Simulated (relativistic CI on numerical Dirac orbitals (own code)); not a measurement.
# Np⁴⁺: 6p photoemission

Computed with this model: Dirac-Coulomb-Breit CI, orbitals from a KLI potential per configuration, model QED, valence Slater integrals scaled by 0.8, multiplet model of photoemission in the sudden approximation; configurations [Rn] 5f3 → [Xe] 4f14 5d10 5f3 6s2 6p5; 300 K; Lorentzian 1.12 eV and Gaussian 0.5 eV FWHM. Energies are those of the free ion, without screening or charge transfer. The energies are binding energies and can lie tens of eV above those of solids. S is read from ⟨S²⟩ = S(S + 1).

free ion: ground-state S = 1.38, centroid 65.43 eV. Peaks (eV, height): 61.4 (100), 72.6 (44), 74.0 (29).

Strongest unbroadened transitions for free ion:

```csv
Energy (eV),Relative strength
60.48,60.9
60.77,58.5
61.20,50.2
61.51,90.2
61.73,39.6
61.90,41.3
62.32,3.4
62.44,3.0
63.05,6.6
63.70,8.6
63.89,1.3
64.02,3.1
72.57,100.0
73.78,1.4
74.01,39.1
74.77,20.6
75.05,21.6
75.41,1.9
```
